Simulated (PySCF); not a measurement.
## Gas-phase XPS of (Me2Al-mu-SeH)2, computed

Species: (Me2Al-mu-SeH)2, C4H14Al2Se2.
Structure used (PBE0-D3(BJ)/def2-SVP), in Å, numbered top down from 1:
```
atom  x, y, z in Å
Al1    0.6011    1.1649    1.0065
C2     0.4033    1.3237    2.9476
C3     1.5609    2.3961   -0.1750
Se4   -1.6877    0.8788   -0.0212
Al5   -0.5882   -1.1517   -1.0416
C6    -1.6657   -2.7318   -0.6240
C7     0.0296   -0.5864   -2.8106
Se8    1.4610   -1.1411    0.4381
H9    -0.1180    2.2596    3.2111
H10   -0.1692    0.4928    3.3911
H11    1.3881    1.3477    3.4439
H12    1.1040    3.3998   -0.1445
H13    1.5682    2.0717   -1.2282
H14    2.6118    2.5054    0.1420
H15   -2.2392    0.1418    1.1273
H16   -2.6303   -2.7014   -1.1588
H17   -1.1492   -3.6554   -0.9359
H18   -1.8880   -2.8258    0.4514
H19    0.6406   -1.3752   -3.2814
H20    0.6428    0.3296   -2.7838
H21   -0.8247   -0.3913   -3.4804
H22    0.7845   -1.7965    1.5694
```

Computed, not measured: delta-SCF UKS SCAN, pcX-2 on the ionised atom, pcseg-1 elsewhere, spin-free X2C in PySCF. Each binding energy is the total energy of the core-ionised species, with the hole localised on one atom, minus that of the ground state; both are solved self-consistently, so orbital relaxation is included.

Problem. What binding energy does each computed site have?

Solution. 
| atom(s) | bonded to | level | binding energy (eV) | count |
| --- | --- | --- | --- | --- |
| C2/C3/C6/C7 | 3 H and Al | C 1s | 289.40 | 4 |
| Al1/Al5 | 2 C and 2 Se | Al 1s | 1565.93 | 2 |

Problem. Which effective nuclear charge Zeff reproduces each element's mean 1s value in the hydrogen-like formula E = 13.606 eV × Zeff²?

Solution. C (Z = 6): mean 289.4 eV, Zeff = 4.61, Z − Zeff = 1.39; Al (Z = 13): mean 1565.9 eV, Zeff = 10.73, Z − Zeff = 2.27. Means run over the listed sites, weighted by atom count.

Problem. What is the longest wavelength that can ionise Al 1s of Al1/Al5 vertically?

Solution. λ = hc/E = 12398.42 eV Å / 1565.93 eV = 7.918 Å.

Topologically equivalent atoms share the value of their first member; where this conformer doesn't relate them by symmetry, their own values could differ. No level of selenium is listed. Geometry: PBE0-D3(BJ)/def2-SVP, one conformer, isolated molecule.

Run time: the PySCF run behind this (22 atoms in its input) needed 20 s (wall time) on 2 threads of AMD EPYC 9R45, with a peak memory of 1.1 GiB. The host was shared with other jobs, which can slow a run.
